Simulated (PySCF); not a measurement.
Species: C₃H₇BrSi.
Atom-mapped SMILES: `[Br:1][SiH:2]1[CH2:3][CH2:4][CH2:5]1` (hydrogens: H6 on Si2; H7, H8 on C3; H9, H10 on C4; H11, H12 on C5)

Computed by this run: PBE0-D3(BJ)/def2-SVP geometry optimisation, gas phase (PySCF); density fitting, grid level 1; the optimiser is geomeTRIC in internal coordinates, started from a GFN2-xTB structure with every atom displaced at random (about 0.01 Å).

Step 0: E = -81121.7572 eV
```
atom  x, y, z in Å  |  force x, y, z in eV/Å
Br1     2.5840    0.8643   -0.7914   -0.021   0.013   0.028
Si2     0.7139    0.3192    0.3176   -0.608  -0.136  -1.373
C3     -0.9266    1.0352   -0.3765    1.090   0.374  -0.060
C4     -1.4263   -0.3877   -0.5722   -1.232  -0.143   1.210
C5     -0.1869   -1.2312   -0.3325    0.377  -0.002   1.058
H6      1.0520    0.4644    1.7256    0.041   0.009   0.699
H7     -1.4999    1.6547    0.2896   -0.558   0.549   0.473
H8     -0.7853    1.5785   -1.3184    0.082   0.110  -0.092
H9     -1.8948   -0.5438   -1.5323   -0.261  -0.168  -0.725
H10    -2.2210   -0.6200    0.1902    0.504   0.103  -0.479
H11     0.2169   -1.6374   -1.2352    0.616  -0.380  -0.919
H12    -0.3181   -2.0521    0.3730   -0.029  -0.330   0.182
```

Step 1: E = -81121.8870 eV
```
atom  x, y, z in Å  |  force x, y, z in eV/Å
Br1     2.5865    0.8896   -0.7955    0.053  -0.021  -0.036
Si2     0.7077    0.3112    0.2570   -0.306  -0.042   0.241
C3     -0.9067    1.0666   -0.3758    0.039   0.067   0.123
C4     -1.4435   -0.3845   -0.5454    0.021  -0.001  -0.204
C5     -0.1749   -1.2569   -0.3182    0.197  -0.062  -0.241
H6      0.9697    0.4251    1.7237    0.061   0.028  -0.027
H7     -1.5002    1.7110    0.2948    0.127  -0.048  -0.053
H8     -0.7756    1.5988   -1.3261   -0.026   0.019  -0.135
H9     -1.9151   -0.5538   -1.5307    0.022  -0.003   0.151
H10    -2.1964   -0.6063    0.2206   -0.117  -0.022   0.050
H11     0.2603   -1.6635   -1.2496   -0.140   0.077   0.085
H12    -0.3039   -2.0932    0.3829    0.069   0.009   0.045
```

Step 2: E = -81121.8961 eV
```
atom  x, y, z in Å  |  force x, y, z in eV/Å
Br1     2.5857    0.8792   -0.7817    0.041  -0.013  -0.020
Si2     0.6980    0.3109    0.2675   -0.108  -0.023   0.063
C3     -0.9053    1.0672   -0.3802    0.026   0.038  -0.010
C4     -1.4460   -0.3857   -0.5413   -0.006  -0.001   0.002
C5     -0.1711   -1.2548   -0.3258    0.064  -0.032  -0.042
H6      0.9681    0.4291    1.7317    0.010   0.010  -0.016
H7     -1.4880    1.7187    0.2872    0.012   0.010  -0.005
H8     -0.7776    1.5903   -1.3402    0.001  -0.029  -0.003
H9     -1.9229   -0.5584   -1.5189   -0.020  -0.006   0.024
H10    -2.2008   -0.6084    0.2283    0.000   0.010  -0.005
H11     0.2509   -1.6493   -1.2635   -0.035   0.039   0.004
H12    -0.2830   -2.0948    0.3744    0.015  -0.004   0.008
```

Problem. Estimate the geometry and energy of step 3. (The exact step hangs on the optimiser's Hessian estimate; all steps are aligned on step 2, rigid shifts and turns removed.)

Solution. E = -81121.8978 eV, largest force 0.064 eV/Å
```
atom  x, y, z in Å  |  force x, y, z in eV/Å
Br1     2.5897    0.8689   -0.7705    0.004  -0.012   0.002
Si2     0.6916    0.3108    0.2734    0.028   0.002  -0.042
C3     -0.9051    1.0679   -0.3838   -0.005   0.010   0.000
C4     -1.4477   -0.3864   -0.5357    0.004   0.003   0.018
C5     -0.1679   -1.2532   -0.3315   -0.020  -0.016   0.059
H6      0.9622    0.4327    1.7362   -0.013  -0.001   0.000
H7     -1.4839    1.7259    0.2795   -0.017   0.018  -0.005
H8     -0.7776    1.5810   -1.3491    0.018  -0.021   0.007
H9     -1.9320   -0.5621   -1.5081   -0.027  -0.004  -0.010
H10    -2.1992   -0.6082    0.2376    0.023   0.012   0.014
H11     0.2469   -1.6353   -1.2755    0.012   0.021  -0.023
H12    -0.2692   -2.0980    0.3650   -0.009  -0.011  -0.019
```

The energy changes by -0.0018 eV. The first-order estimate −F·Δx gives -0.0032 eV and the mean of the old and new forces, exact on a quadratic surface, -0.0019 eV. The step makes an angle of 65° with the force vector and moves no atom by more than 0.019 Å.

What follows is the cost of the whole optimisation. The run took 92 s wall on an Intel Xeon Platinum 8488C with one thread, no GPU, shared host with 96 logical CPUs at a one-minute load of 53, and the process peaked at 0.54 GiB of memory.
